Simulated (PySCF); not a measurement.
Isomers of C6H9NS, one GFN2-xTB conformer each. Single-point energies are computed at PBE0/pcSseg-1 (PySCF, gas phase, no added dispersion term), electronic only.

**Question.** Rank them by PBE0/pcSseg-1 energy, lowest first (kJ/mol).
A. `[CH3:1][NH:2][c:3]1[cH:4][cH:5][s:6][c:7]1[CH3:8]` with C1–N2–C3–C4 24°
B. `[H]/[N:2]=[CH:3]\[C@:4]12[CH2:5][C@:6]([SH:7])([CH2:8]1)[CH2:9]2` with N2–C3–C4–C5 123°, C5–C6–S7–H 180°
C. `[CH3:1]/[N:2]=[CH:3]/[CH:4]=[CH:5]/[C:6]([CH3:7])=[S:8]` with N2–C3–C4–C5 -1°, C4–C5–C6–C7 0°
D. `[CH3:1][C:2]#[C:3][CH2:4][N:5]([CH3:6])[CH:7]=[S:8]` with C3–C4–N5–C6 63°, C4–N5–C7–S8 -1°
E. `[H]/[N:1]=[CH:2]\[C@H:3]1[CH2:4][CH2:5][C:6](=[S:7])[CH2:8]1` with N1–C2–C3–C4 115°, C2–C3–C4–C5 84°, C3–C4–C5–C6 27°, C4–C5–C6–S7 171°, C5–C6–C8–C3 -13°
F. `c1ccsc1N(C)C`
G. `[CH3:1][CH:2]([CH3:3])[c:4]1[cH:5][s:6][cH:7][n:8]1` with C1–C2–C4–C5 -119°
H. `[CH3:1][CH2:2][CH2:3][c:4]1[cH:5][cH:6][n:7][s:8]1` with C1–C2–C3–C4 -65°, C2–C3–C4–C5 -76°

**Answer.** G (0.0), H (28.8), A (39.8), F (68.6), E (91.6), C (147.2), D (191.8), B (243.2).

As drawn, the lowest has an aromatic ring, which the highest lacks; the highest has a four-membered ring, a C=N bond and an N–H bond, which the lowest lacks. GFN2-xTB itself gives, in the same order: 0.0, 17.0, 45.4, 40.2, 102.3, 170.0, 163.9, 247.0. Both levels put the same isomer lowest; measured from each level's own lowest isomer, the values differ by up to 28.4 kJ/mol (CN(C)c1cccs1: 40.2 against 68.6).

**Question.** Which frontier levels, dipoles and rotational constants go with these structures?

**Answer.** 
```json
{"SMILES": "CC(C)c1cscn1", "HOMO (eV, PBE0/pcSseg-1)": "-7.05", "LUMO (eV)": "-0.70", "dipole (D)": "1.09", "A, B, C (MHz)": "4066, 1069, 1033"}
{"SMILES": "CCCc1ccns1", "HOMO (eV, PBE0/pcSseg-1)": "-7.46", "LUMO (eV)": "-0.77", "dipole (D)": "3.04", "A, B, C (MHz)": "3366, 1232, 1085"}
{"SMILES": "CNc1ccsc1C", "HOMO (eV, PBE0/pcSseg-1)": "-5.41", "LUMO (eV)": "0.02", "dipole (D)": "1.96", "A, B, C (MHz)": "2948, 1418, 973.6"}
{"SMILES": "CN(C)c1cccs1", "HOMO (eV, PBE0/pcSseg-1)": "-5.36", "LUMO (eV)": "0.26", "dipole (D)": "1.96", "A, B, C (MHz)": "3414, 1448, 1035"}
{"SMILES": "[H]/N=C\\[C@H]1CCC(=S)C1", "HOMO (eV, PBE0/pcSseg-1)": "-6.41", "LUMO (eV)": "-2.17", "dipole (D)": "3.20", "A, B, C (MHz)": "3692, 993.1, 896.1"}
{"SMILES": "C/N=C/C=C/C(C)=S", "HOMO (eV, PBE0/pcSseg-1)": "-6.29", "LUMO (eV)": "-2.98", "dipole (D)": "4.41", "A, B, C (MHz)": "4135, 680.4, 588.5"}
{"SMILES": "CC#CCN(C)C=S", "HOMO (eV, PBE0/pcSseg-1)": "-6.00", "LUMO (eV)": "-0.74", "dipole (D)": "5.20", "A, B, C (MHz)": "2928, 828.6, 706.0"}
{"SMILES": "[H]/N=C\\[C@]12C[C@](S)(C1)C2", "HOMO (eV, PBE0/pcSseg-1)": "-6.97", "LUMO (eV)": "-0.30", "dipole (D)": "1.29", "A, B, C (MHz)": "5412, 939.4, 920.5"}
```

**Question.** As an exercise, what shares would exp(−E/RT) give at 2000 K from these electronic energies alone (no entropy, no degeneracies)?

**Answer.** RT = 16.629 kJ/mol: CC(C)c1cscn1 77.6 %, CCCc1ccns1 13.7 %, CNc1ccsc1C 7.1 %, CN(C)c1cccs1 1.3 %, [H]/N=C\[C@H]1CCC(=S)C1 0.3 %, C/N=C/C=C/C(C)=S under 0.1 %, CC#CCN(C)C=S under 0.1 %, [H]/N=C\[C@]12C[C@](S)(C1)C2 under 0.1 %.

Cost: 8 timed runs behind this (PBE0/pcSseg-1 NMR shielding; inputs of 17 atoms) took 28 to 69 s of wall time each (median 37 s), on one thread of various Arm Neoverse processors (where recorded). Some hosts were shared with other jobs.
